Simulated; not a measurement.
Relaxation of RuH2 (multiplicity 1). Method: r2SCAN/def2-TZVP with def2 ECPs, unrestricted.

Input:
```yaml
crystal:
  periodic: [false, false, false]
  atoms:
    - { symbol: Ru, position_ang: [-0.0203, 0.0023, -0.3025] }
    - { symbol: H, position_ang: [1.7214, -0.0338, 0.1134] }
    - { symbol: H, position_ang: [-1.7011, 0.0315, 0.1891] }
basis:
  gaussian: { orbitals: def2-TZVP }
hamiltonian:
  xc: r2scan
magnetization:
  spin_polarized: true
  initial_magnetization: 0
relax:
  f_tol: 0.004
  max_steps: 150
  escape_saddle: false
```

Output:

```
[...]
integrals: 0.01 GiB planned
442 factors; their error is unknown
mean field: 0.16 GiB planned
mean field evaluation 1: about -2604.0014 eV, gradient 4.1e1 eV
mean field evaluation 2: about -2439.4876 eV, gradient 1.3e2 eV
mean field evaluation 4: about -2606.2866 eV, gradient 2.2e1 eV
mean field evaluation 8: about -2610.6527 eV, gradient 3.2e0 eV
mean field evaluation 16: about -2610.6953 eV, gradient 8.9e-2 eV
mean field evaluation 32: about -2611.7838 eV, gradient 1.1e-1 eV
mean field evaluation 64: about -2611.7866 eV, gradient 2.5e-7 eV
mean field evaluation 96: about -2608.2608 eV, gradient 1.3e1 eV
mean field evaluation 128: about -2611.3667 eV, gradient 4.7e-2 eV
mean field evaluation 160: about -2611.7173 eV, gradient 1.7e-6 eV
mean field evaluation 192: about -2611.6121 eV, gradient 3.6e-1 eV
mean field evaluation 224: about -2611.3873 eV, gradient 6.7e-1 eV
mean field evaluation 256: about -2611.7697 eV, gradient 3.7e-1 eV
mean field evaluation 288: about -2611.7826 eV, gradient 1.6e-1 eV
mean field evaluation 320: about -2611.6593 eV, gradient 5.4e-1 eV
mean field evaluation 352: about -2611.7310 eV, gradient 2.5e-1 eV
mean field -2611.78663924 eV, -95.9813886595 hartree, gradient 1.4e-8 eV, S^2 1.778884; 22 other end points of the search recorded, 0 dependent functions left out
the calculation of the forces begins
reference -2611.78666107 eV, -95.9813894619 hartree; 9, 9 occupied and 43, 43 virtual orbitals, 442 factors
relax step   1: F+E_penalty+E_count = -2611.78663924 eV  Δ(F+E_penalty+E_count) = +0.000e0 eV  max|allowed force component| = 1.333e0 eV/Å  Δτ_max = 0.0000 Å  (1695 SCF iters, accepted)
these checks for a lower state are left out or cut short: starts, cluster_reference, orbital_swaps, neighbouring_geometries, increment
integrals: 0.01 GiB planned
442 factors; their error is unknown
mean field: 0.16 GiB planned
mean field -2612.53006611 eV, -96.0087090929 hartree, gradient 5.8e-6 eV, S^2 1.050824; 0 other end points of the search recorded, 0 dependent functions left out
the calculation of the forces begins
reference -2612.53008591 eV, -96.0087098209 hartree; 9, 9 occupied and 43, 43 virtual orbitals, 442 factors
relax step   2: F+E_penalty+E_count = -2612.53006611 eV  Δ(F+E_penalty+E_count) = -7.434e-1 eV  max|allowed force component| = 1.498e0 eV/Å  Δτ_max = 0.1948 Å  (116 SCF iters, accepted)
these checks for a lower state are left out or cut short: starts, cluster_reference, orbital_swaps, neighbouring_geometries, increment
integrals: 0.01 GiB planned
442 factors; their error is unknown
mean field: 0.16 GiB planned
mean field evaluation 384: about -2613.0502 eV, gradient 6.0e-2 eV
mean field -2613.05023501 eV, -96.0278249477 hartree, gradient 6.1e-6 eV, S^2 0.993835; 0 other end points of the search recorded, 0 dependent functions left out
the calculation of the forces begins
reference -2613.05025442 eV, -96.0278256609 hartree; 9, 9 occupied and 43, 43 virtual orbitals, 442 factors
relax step   3: F+E_penalty+E_count = -2613.05023501 eV  Δ(F+E_penalty+E_count) = -5.202e-1 eV  max|allowed force component| = 9.879e-1 eV/Å  Δτ_max = 0.1902 Å  (62 SCF iters, accepted)
these checks for a lower state are left out or cut short: starts, cluster_reference, orbital_swaps, neighbouring_geometries, increment
integrals: 0.01 GiB planned
442 factors; their error is unknown
mean field: 0.16 GiB planned
mean field -2613.16262764 eV, -96.0319553005 hartree, gradient 1.1e-5 eV, S^2 0.983642; 0 other end points of the search recorded, 0 dependent functions left out
the calculation of the forces begins
reference -2613.16264699 eV, -96.0319560116 hartree; 9, 9 occupied and 43, 43 virtual orbitals, 442 factors
relax step   4: F+E_penalty+E_count = -2613.16262764 eV  Δ(F+E_penalty+E_count) = -1.124e-1 eV  max|allowed force component| = 1.112e0 eV/Å  Δτ_max = 0.1882 Å  (64 SCF iters, accepted)
these checks for a lower state are left out or cut short: starts, cluster_reference, orbital_swaps, neighbouring_geometries, increment
integrals: 0.01 GiB planned
442 factors; their error is unknown
mean field: 0.16 GiB planned
mean field -2613.19556262 eV, -96.0331656388 hartree, gradient 6.0e-6 eV, S^2 0.984978; 0 other end points of the search recorded, 0 dependent functions left out
the calculation of the forces begins
reference -2613.19558171 eV, -96.0331663402 hartree; 9, 9 occupied and 43, 43 virtual orbitals, 442 factors
relax step   5: F+E_penalty+E_count = -2613.19556262 eV  Δ(F+E_penalty+E_count) = -3.293e-2 eV  max|allowed force component| = 2.330e-1 eV/Å  Δτ_max = 0.0234 Å  (58 SCF iters, accepted)
these checks for a lower state are left out or cut short: starts, cluster_reference, orbital_swaps, neighbouring_geometries, increment
integrals: 0.01 GiB planned
442 factors; their error is unknown
mean field: 0.16 GiB planned
mean field evaluation 416: about -2613.1986 eV, gradient 9.1e-1 eV
mean field -2613.19776603 eV, -96.0332466126 hartree, gradient 3.7e-6 eV, S^2 0.984608; 0 other end points of the search recorded, 0 dependent functions left out
the calculation of the forces begins
reference -2613.19778505 eV, -96.0332473115 hartree; 9, 9 occupied and 43, 43 virtual orbitals, 442 factors
relax step   6: F+E_penalty+E_count = -2613.19776603 eV  Δ(F+E_penalty+E_count) = -2.203e-3 eV  max|allowed force component| = 1.191e-2 eV/Å  Δτ_max = 0.0137 Å  (62 SCF iters, accepted)
these checks for a lower state are left out or cut short: starts, cluster_reference, orbital_swaps, neighbouring_geometries, increment
integrals: 0.01 GiB planned
442 factors; their error is unknown
mean field: 0.16 GiB planned
mean field -2613.19782613 eV, -96.0332488213 hartree, gradient 8.4e-6 eV, S^2 0.984399; 0 other end points of the search recorded, 0 dependent functions left out
the calculation of the forces begins
reference -2613.19784515 eV, -96.0332495201 hartree; 9, 9 occupied and 43, 43 virtual orbitals, 442 factors
relax step   7: F+E_penalty+E_count = -2613.19782613 eV  Δ(F+E_penalty+E_count) = -6.010e-5 eV  max|allowed force component| = 4.079e-3 eV/Å  Δτ_max = 0.0036 Å  (53 SCF iters, accepted)
these checks for a lower state are left out or cut short: starts, cluster_reference, orbital_swaps, neighbouring_geometries, increment
integrals: 0.01 GiB planned
442 factors; their error is unknown
mean field: 0.16 GiB planned
mean field -2613.19782758 eV, -96.0332488743 hartree, gradient 9.3e-6 eV, S^2 0.984361; 0 other end points of the search recorded, 0 dependent functions left out
the calculation of the forces begins
reference -2613.19784659 eV, -96.0332495732 hartree; 9, 9 occupied and 43, 43 virtual orbitals, 442 factors
relax step   8: F+E_penalty+E_count = -2613.19782758 eV  Δ(F+E_penalty+E_count) = -1.443e-6 eV  max|allowed force component| = 5.331e-5 eV/Å  Δτ_max = 0.0006 Å  (48 SCF iters, accepted)
integrals: 0.01 GiB planned
442 factors; their error is unknown
mean field: 0.16 GiB planned
mean field evaluation 448: about -2613.1978 eV, gradient 9.3e-6 eV
mean field evaluation 480: about -2613.0821 eV, gradient 1.7e-2 eV
mean field evaluation 512: about -2612.6748 eV, gradient 1.9e-2 eV
mean field evaluation 544: about -2613.0036 eV, gradient 3.8e-2 eV
mean field evaluation 576: about -2612.4589 eV, gradient 6.9e0 eV
mean field evaluation 608: about -2613.0037 eV, gradient 7.4e-3 eV
mean field evaluation 640: about -2612.9692 eV, gradient 1.5e0 eV
mean field evaluation 672: about -2612.8356 eV, gradient 3.5e0 eV
mean field -2613.19782758 eV, -96.0332488743 hartree, gradient 9.3e-6 eV, S^2 0.984361; 20 other end points of the search recorded, 0 dependent functions left out
the calculation of the forces begins
reference -2613.19784659 eV, -96.0332495732 hartree; 9, 9 occupied and 43, 43 virtual orbitals, 442 factors
Total energy: -2613.19784659 eV, -96.0332495732 hartree
Atom 0 at    -0.015590     0.004585    -0.678811 Å, force     0.000016    -0.000001     0.000039 eV/Å
Atom 1 at     1.192240    -0.024884     0.312052 Å, force    -0.000053     0.000001    -0.000024 eV/Å
Atom 2 at    -1.176650     0.020299     0.366759 Å, force     0.000037    -0.000001    -0.000015 eV/Å
Dipole moment:    -0.011119     0.003270    -0.484050 e Å
```

Vibrations at the relaxed geometry, end of the output:

```
the calculation of the forces begins
reference -2613.19782129 eV, -96.0332486433 hartree; 9, 9 occupied and 43, 43 virtual orbitals, 442 factors
these checks for a lower state are left out or cut short: stability, starts, cluster_reference, orbital_swaps, neighbouring_geometries, increment
integrals: 0.01 GiB planned
442 factors; their error is unknown
mean field: 0.16 GiB planned
mean field -2613.19780226 eV, -96.0332479441 hartree, gradient 2.6e-6 eV, S^2 0.984342; 0 other end points of the search recorded, 0 dependent functions left out
the calculation of the forces begins
reference -2613.19782129 eV, -96.0332486431 hartree; 9, 9 occupied and 43, 43 virtual orbitals, 442 factors
Total energy: -2613.19784653 eV, -96.0332495709 hartree
Atom 0 at    -0.015590     0.004585    -0.678811 Å, force     0.000001    -0.000001     0.000045 eV/Å
Atom 1 at     1.192240    -0.024884     0.312052 Å, force    -0.000042     0.000002    -0.000021 eV/Å
Atom 2 at    -1.176650     0.020299     0.366759 Å, force     0.000041    -0.000000    -0.000023 eV/Å
Dipole moment:    -0.011116     0.003270    -0.484050 e Å
Vibrations: 730.50 2097.05 2158.04 cm⁻¹, zero-point energy 0.309067 eV
```

Outcome: the intended bonds are there, in a shape that is bent, 99°; minimum. With <S²> = 0.98, this M_S = 0 solution mixes singlet and triplet and is not a pure singlet. Spin–orbit coupling is left out, which matters for heavy atoms. At this level the state lies 8.30 kcal/mol above the end found at multiplicity 3. Bonds are judged by distance (1.2 times the sum of covalent radii, 1.32 for bridging hydrogen, 1.5 where pieces are held stiffly; atoms across a flat four-ring of two O, N, S or halogen bridges, and doubly bridged s-block atoms, are not joined).
